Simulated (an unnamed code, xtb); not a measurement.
Two conformers of C4H6S (SMILES C=CSC=C), B3LYP-D3(BJ)/def2-TZVP minima.
Conformer 1 (charge 0, multiplicity 1):
```xyz
11

C      2.2752    -0.3195    -0.0948
C      1.1054     0.0572     0.4094
S      0.1628     1.3871    -0.2410
C     -1.4858     0.8267    -0.0345
C     -1.9117    -0.4046     0.2326
H      2.8741    -1.0691     0.4057
H      2.6744     0.1134    -1.0030
H      0.7042    -0.3905     1.3121
H     -2.1890     1.6435    -0.1521
H     -2.9689    -0.5973     0.3552
H     -1.2406    -1.2469     0.3281
```
Conformer 2 (charge 0, multiplicity 1):
```xyz
11

C      2.6265    -0.1984    -0.3109
C      1.3369    -0.2776    -0.0003
S      0.0673     0.5692    -0.8650
C     -1.3615     0.0688     0.0206
C     -2.5970     0.4482    -0.2886
H      3.3595    -0.7479     0.2630
H      2.9894     0.4053    -1.1329
H      0.9965    -0.8892     0.8273
H     -1.1709    -0.5857     0.8633
H     -2.8113     1.1009    -1.1251
H     -3.4354     0.1065     0.3021
```

No zero-point or thermal terms.

Frozen-core correlation. CBS: X⁻³ extrapolation of the correlation energy, Hartree–Fock from the larger set.

The values were computed with the unnamed code; xtb for the GFN methods. Values without a source in brackets are computed.

Question: Give the electronic energy of conformer 2 less that of conformer 1 at the level MP2/CBS(cc-pV(T+d)Z, cc-pV(Q+d)Z) + ΔCCSD(T)/cc-pV(T+d)Z.

Answer: 1.1 kcal/mol

Question: Predict the electronic energy of conformer 2 less that of conformer 1 from GFN2-xTB.

Answer: -0.5 kcal/mol

Question: What is the computed electronic energy of conformer 2 less that of conformer 1 (BLYP/def2-TZVPP)?

Answer: 0.0 kcal/mol
